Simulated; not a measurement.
Results of a calculation; reference values are marked as such.
Spin polarisation of the 5f9 shell in the berkelium ion Bk2+. Start: [Rn] 5f(up 4.5, down 4.5); electrons of 5f are moved from spin down to spin up, other shells keep equal spins. Level of theory: scalar-relativistic Kohn-Sham, PBE, spin-polarised, spherical densities, finite nucleus; Fermi nuclear charge, rms radius of each element as measured or else 0.836 A^(1/3) + 0.57 fm (a radial shooting solver on a logarithmic mesh with Libxc functionals).

moment (Bohr magnetons)  E - E(0) (eV)  e(5f up) (eV)  e(5f down) (eV)  6p down minus up (eV)
0                                0.000        -17.620          -17.620                  0.000
1                               -0.139        -17.887          -17.332                  0.384
2                               -0.555        -18.134          -17.024                  0.769
3                               -1.249        -18.360          -16.695                  1.155
4                               -2.221        -18.566          -16.344                  1.544
5                               -3.471        -18.750          -15.971                  1.935

At moment 5 the spin-polarisation energy is -3.471 eV and the 5f exchange splitting 2.779 eV, that is 0.556 eV per Bohr magneton; E = -I m^2/4 would give I = 0.555 eV.

Timing: 6 timed runs behind this took 0.34 to 0.41 s of wall time each (median 0.36 s), on one thread (processor not recorded).
